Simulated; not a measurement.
A set of 12 reactions (substitution), with CCSD(T)/CBS values in kJ/mol:

| reaction | ΔE |
| --- | --- |
| `[SiH3]C[SeH]` + CH₃OH → `COC[SeH]` + SiH₄ | 65.4 |
| `CC[C@@H](C)[C@H](C)CC` + H₂S → `CCC(C)S` + `CCCC` | 3.6 |
| `NC(S)C[SiH3]` + `BCS` → `BCSC[SiH3]` + `NCS` | 14.2 |
| `CC=C=O` + `N=C=[Se]` → `CN=C=[Se]` + `C=C=O` | 8.5 |
| `CN(C)BN` + `[NH2][Al]([F])[Br]` → `C[NH][Al]([F])[Br]` + `CNBN` | 20.7 |
| `OC#C[SeH]` + NH₃ → `NC#C[SeH]` + H₂O | -45.9 |
| `FC[Se][SiH3]` + NH₃ → `NC[Se][SiH3]` + H–F | -23.7 |
| `CO[SiH2]C` + `CPC` → `CP(C)C` + `CO[SiH3]` | 20.8 |
| `[CH3][Ge][NH2]` + `NBO` → `CNBO` + `[NH2][GeH]` | 71.9 |
| `N=C=CF` + CH₃OH → `COC=C=N` + H–F | -33.5 |
| `C=CCC1CO1` + `O[Si](Cl)(Cl)Cl` → `C=CO[Si](Cl)(Cl)Cl` + `CC1CO1` | 36.0 |
| `C/C=C(\O)Cl` + CH₃OH → `CO/C=C(\O)Cl` + CH₄ | 40.9 |

Gas-phase electronic energies from the program, PBE0-D4/def2-TZVP geometries. CBS: MP2 limit from def2 TZ/QZ plus the TZ coupled-cluster correction, frozen cores. This one scheme is used for every species. Double bonds are as drawn, so ΔE can hold a change between cis and trans. DFT in def2-TZVPP. B3LYP here is the variant with VWN-RPA as its local correlation; programs differ in this. For Br, Ge, Se outer-core shells are correlated without core-valence functions, which leaves a few kJ/mol of doubt a bond. Scalar relativity is left out up to krypton. Each species was taken in one conformer, which may not be the lowest.

**Question.** Give the mean, mean absolute and largest difference (level minus CCSD(T)/CBS, kJ/mol) for: PBE-D4, r2SCAN-D4, B3LYP-D4, ωB97X-V, PBE, r2SCAN, PBE0, MP2/def2-TZVPP, CCSD(T)/def2-TZVPP, HF/def2-QZVPP, SCS-MP2/def2-QZVPP, HF/CBS(def2), MP2/CBS(def2), CCSD/CBS(def2). (Estimate.)

**Answer.** Computed: 
| level | mean | mean absolute | largest |
| --- | --- | --- | --- |
| PBE-D4 | -2.8 | 6.1 | -11.5 |
| r2SCAN-D4 | -1.2 | 5.4 | 13.0 |
| B3LYP-D4 | -3.3 | 6.9 | -12.4 |
| ωB97X-V | -1.5 | 5.6 | 10.5 |
| PBE | -2.7 | 8.0 | -17.9 |
| r2SCAN | -1.2 | 5.9 | 14.4 |
| PBE0 | -2.1 | 5.7 | -14.3 |
| MP2/def2-TZVPP | -0.3 | 2.7 | -7.4 |
| CCSD(T)/def2-TZVPP | 0.0 | 2.4 | -5.2 |
| HF/def2-QZVPP | -3.5 | 10.2 | -20.5 |
| SCS-MP2/def2-QZVPP | -1.0 | 1.4 | -4.6 |
| HF/CBS(def2) | -3.5 | 10.2 | 20.5 |
| MP2/CBS(def2) | -0.3 | 4.1 | -8.6 |
| CCSD/CBS(def2) | 0.0 | 1.6 | -4.4 |

The largest T1 diagnostic in the set is 0.016, for `C=C=O` (customary mark 0.02).

CCSD(T)/CBS is a level of theory with its own doubt, and the functionals carry their triple-zeta basis error, so these figures describe this set and don't rank the functionals.

Wall-clock times of runs on species here (2 to 26 atoms): PBE-D4/def2-TZVPP single point (44 runs), 0.2 to 13 s each on 2 to 6 threads, plus one NVIDIA H100 GPU for 2 of the runs; r2SCAN-D4/def2-TZVPP single point (44 runs), 0.45 to 13 s each on 2 to 6 threads, plus one NVIDIA H100 GPU for 2 of the runs; MP2/def2-QZVPP single point (33 runs), 3.5 to 42 s each on 2 to 6 threads, plus one NVIDIA H100 GPU for 3 of the runs; PBE0-D4/def2-TZVP vibrational analysis (36 runs), 0.8 s to 4.3 min each on 2 to 4 threads. They ran on various AMD EPYC, Arm Neoverse and Intel Xeon processors (where recorded). Some hosts and some GPUs were shared, and the program was a development build.
